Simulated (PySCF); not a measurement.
CH7AlO3, neutral, multiplicity 1. Atoms are numbered in the order given.

```xyz
12

Al     0.1735    -0.0466    -0.1725
C      1.5981     1.2362    -0.5425
H      2.2367     0.9055    -1.3797
H      2.2610     1.3857     0.3256
H      1.1912     2.2216    -0.8232
O      0.5009    -1.4892     0.7461
H      1.3414    -1.9426     0.7998
O     -1.2257    -0.1423    -1.2078
H     -1.2446    -0.3023    -2.1502
O     -1.1119     0.4904     1.2431
H     -1.0301    -0.3156     1.7836
H     -1.9059     0.3657     0.6891
```
Charge 0, spin multiplicity 1.

Coordinates come from a PBE0-D3(BJ)/def2-SVP optimisation. Other conformers were not sampled.

These are IEF-PCM-ωB97X/def2-SVP (PySCF 2.14.0) values and carry that method's errors.

The values are the electrostatic part of the solvation free energy, E(continuum) − E(gas) at the gas-phase geometry, in a cavity of scaled van der Waals radii (PySCF's table); cavitation and dispersion terms are not included. A continuum can't describe solvent molecules that bind to the metal. In vacuum the orbital gap is 12.71 eV. The dipole moment in vacuum is 0.75 D.

```tsv
solvent	ε	ΔG(elec) (kcal/mol)	dipole (D)	gap (eV)
water	78.36	-10.0	0.84	12.97
1-octanol	9.86	-8.6	0.83	12.94
n-hexane	1.88	___	___	___
```

Question: Some entries are withheld; supply them. (The exact figures need the calculation; the answer reports its results.)

Answer: 
- n-hexane, ΔG(elec) (kcal/mol): -3.6
- n-hexane, dipole (D): 0.79
- n-hexane, gap (eV): 12.81
